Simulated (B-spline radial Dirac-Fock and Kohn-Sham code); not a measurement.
# Core and valence levels of Sg⁸¹⁺

System: seaborgium as Sg⁸¹⁺, configuration [Ar] 3d7 (predicted ground configuration); nuclear rms radius 5.9666 fm (A = 269).

Level of theory: ΔSCF Dirac-Fock with Breit, self-energy and vacuum polarisation, finite nucleus, configuration average; an atomic code on a B-spline grid. Correlation energy is missing from these numbers. Energies are counted from the vacuum level.

All terms are in eV, carry their sign (relaxation lowers the binding energy) and add up to the binding energy; ⟨r⟩ is the mean radius of the orbital in the initial state.

```
subshell  −ε (Koopmans)  relaxation    Breit  self-energy  vacuum polarisation  binding energy  ⟨r⟩ (bohr)
       K       172742.7      -61.28  -794.31      -628.28               198.02        171456.9       0.011
      L1        39544.9      -19.08  -108.27      -115.99                36.31         39337.8       0.045
      L2        38573.6      -24.72  -178.84       -20.99                 7.46         38356.5       0.035
      L3        30525.6      -17.19   -81.89       -11.39                -0.82         30414.3       0.047
      M1        14758.9       -2.91   -26.16       -29.01                 9.28         14710.1       0.114
      M2        14336.0       -3.79   -42.24        -6.42                 2.21         14285.8       0.106
      M3        12266.1       -2.39   -18.95        -3.88                -0.21         12240.7       0.126
    M4,5        11467.7       -3.26   -14.09         0.39                -0.23         11450.5       0.112
```

For the deepest level, K (1s), the Breit terms make up -0.463 % of the binding energy, QED -0.251 % and orbital relaxation -0.036 %.

Spin-orbit splittings: 2p 7942.2 eV, 3p 2045.1 eV.

Going to the tabulated ground configuration of the next ion removes an electron from M4,5 (3d), computed at 11450.5 eV. NIST lists 11300 ± 160 eV as the ionisation energy of this species (theoretical), -150.51 eV from the computed value, within the stated uncertainty.
